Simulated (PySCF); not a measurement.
Spectra and structures to be paired. Theory: PySCF 2.14.0, density-fitted response routines, TDDFT CAM-B3LYP/def2-SVPD, vertical, gas phase, core orbitals frozen in the response. Geometries: PBE0-D3(BJ)/def2-SVP; one conformer of each isolated species. Triplets are in the Tamm–Dancoff approximation. Relativistic effects are left out although some hold elements past zinc.

A. `C1CC2CCC1CC2`
B. `[SiH3][As]([SiH3])[SiH3]`
C. `CSC1CC1`
D. `P[SiH](P)N1CCCC1`
E. `F[SiH](F)F`

Lowest singlet levels (six at most, fewer where fewer were computed) with oscillator strengths:

1. 224 nm (f 0.001); 197 nm (f 0.031); 190 nm (f 0.016); 185 nm (f 0.029); 170 nm (f 0.009); 165 nm (f 0.009); T1 5.11 eV
2. 223 nm (f 0.016); 216 nm (f 0.006); 210 nm (f 0.032); 199 nm (f 0.017); 198 nm (f 0.004); 193 nm (f 0.001); T1 5.27 eV
3. 116 nm (f 0.203 summed over 2 states); 112 nm (f 0.122); 109 nm (f 0.000); 106 nm (f 0.305); 105 nm (f 0.005 summed over 2 states); 105 nm (f 0.217 summed over 2 states) [of 10 roots; the last level is left out, as the window may have cut its degenerate partner]; T1 9.67 eV
4. 160 nm (f 0.000 summed over 2 states); 157 nm (f 0.000); 147 nm (f 0.000); 143 nm (f 0.124 summed over 2 states); 142 nm (f 0.002 summed over 3 states) [of 10 roots; the last level is left out, as the window may have cut its degenerate partner]; T1 7.57 eV
5. 212 nm (f 0.030); 207 nm (f 0.071); 202 nm (f 0.045); 190 nm (f 0.001); 182 nm (f 0.001); 179 nm (f 0.005); T1 5.22 eV

Question: Match each spectrum to its molecule.

Answer: 1 = C, 2 = D, 3 = E, 4 = A, 5 = B.
- A: S1 at 7.75 eV, HOMO-1/HOMO→LUMO (≥96%); Löwdin shares by element: HOMO (one of a set within 0.03 eV) carbon 46% or more (atoms not listed hold the other 54%); LUMO carbon 24% or more (atoms not listed hold the other 76%); HOMO -9.32 and LUMO 1.24 eV.
- B: S1 at 5.86 eV, HOMO→LUMO (88%); Löwdin shares by element: HOMO arsenic 61%, silicon 28%; LUMO silicon 47%, arsenic 28% (atoms not listed hold the other 25%); HOMO -8.46 and LUMO 0.52 eV.
- C: S1 at 5.53 eV, HOMO→LUMO (62%), HOMO→LUMO+1 (14%); Löwdin shares by element: HOMO sulfur 66%, carbon 24% or more; LUMO sulfur 46%, hydrogen 14% or more, carbon 13% or more (atoms not listed hold the other 27%); HOMO -7.66 and LUMO 1.27 eV.
- D: S1 at 5.55 eV, HOMO→LUMO (75%), HOMO→LUMO+1 (15%); Löwdin shares by element: HOMO nitrogen 46%, carbon 16% or more, silicon 8% (atoms not listed hold the other 30%); LUMO phosphorus 29%, silicon 21%, hydrogen 7% or more (atoms not listed hold the other 42%); HOMO -7.53 and LUMO 0.83 eV.
- E: S1 at 10.66 eV, HOMO→LUMO+1/LUMO+2 (≥92%); Löwdin shares by element: HOMO hydrogen 32%, silicon 28%, fluorine 26% or more; LUMO silicon 67%, fluorine 29%; HOMO -12.96 and LUMO 1.09 eV; point group C3v, 1 of its 9 listed states under f = 0.0005.
C and D have S1 within 0.03 eV of each other; their strongest listed levels stand at 6.28 eV (f 0.031) and 5.92 eV (f 0.032).

A slash joins orbitals within 0.01 eV of each other, whose weights are summed (≥ marks a lower bound).

Run times: 5 timed runs behind this (TDDFT CAM-B3LYP/def2-SVPD; inputs of 5 to 22 atoms) took 13 s to 8.9 min of wall time each (median 70 s), on one thread of Arm Neoverse N1 or Arm Neoverse V1 (where recorded). Some hosts were shared with other jobs.
